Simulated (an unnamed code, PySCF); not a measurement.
Molecule: CCl (charge 0, doublet). SMILES: [C]Cl
Coordinates optimised at B3LYP-D3(BJ)/def2-TZVP (unnamed code):
```xyz
2

C      0.0000     0.0000    -1.2243
Cl     0.0000     0.0000     0.4321
```
Charge 0, spin multiplicity 2.

Wanted: atomisation energy, in kcal/mol. Conventions: non-relativistic; 6-31G* and kin with 6d, 5d where marked; open shells spin-unrestricted; valence correlation only; atomisation electronic, to ground-state atoms; no spin-orbit coupling. CBS marks a two-point X^-3 extrapolation of the correlation energy; Hartree-Fock from the larger set (for Q and 5 zeta extrapolated as (X+1)exp(-9√X)). Ab initio and DFT rows: single points at B3LYP-D3(BJ) geometries (unnamed code).

| species | coefficient | E at B3LYP/6-31G* (unnamed code), Eh | E at M06-2X/def2-TZVPD (PySCF), Eh |
|---|---|---|---|
| [C]Cl | -1 | -498.13073 | -498.13094 |
| C atom | +1 | -37.84628 | -37.84258 |
| Cl atom | +1 | -460.13624 | -460.13314 |

Coupled cluster (unnamed code) is a level with limits of its own, used here on species with T1 under 0.025 (0.045 for open shells) and stable references: CCSD(T)/CBS(cc-pV(Q+d)Z,cc-pV(5+d)Z). Value to compare with, CCSD(T)/CBS(cc-pV(Q+d)Z,cc-pV(5+d)Z) (unnamed code): 97.3 kcal/mol. 1 Eh = 627.5095 kcal/mol.

**Question.** Work the quantity out at each level, and compare with CCSD(T)/CBS(cc-pV(Q+d)Z,cc-pV(5+d)Z) (unnamed code).

**Answer.** 
- B3LYP/6-31G*: the sum of coefficient times E is 0.14821 Eh, or 93.00 kcal/mol. Result: 93.0 kcal/mol. Its difference against CCSD(T)/CBS(cc-pV(Q+d)Z,cc-pV(5+d)Z) (unnamed code) is -4.3 kcal/mol.
- M06-2X/def2-TZVPD: the sum of coefficient times E is 0.15522 Eh, or 97.40 kcal/mol. Result: 97.4 kcal/mol. Its difference against CCSD(T)/CBS(cc-pV(Q+d)Z,cc-pV(5+d)Z) (unnamed code) is 0.1 kcal/mol.
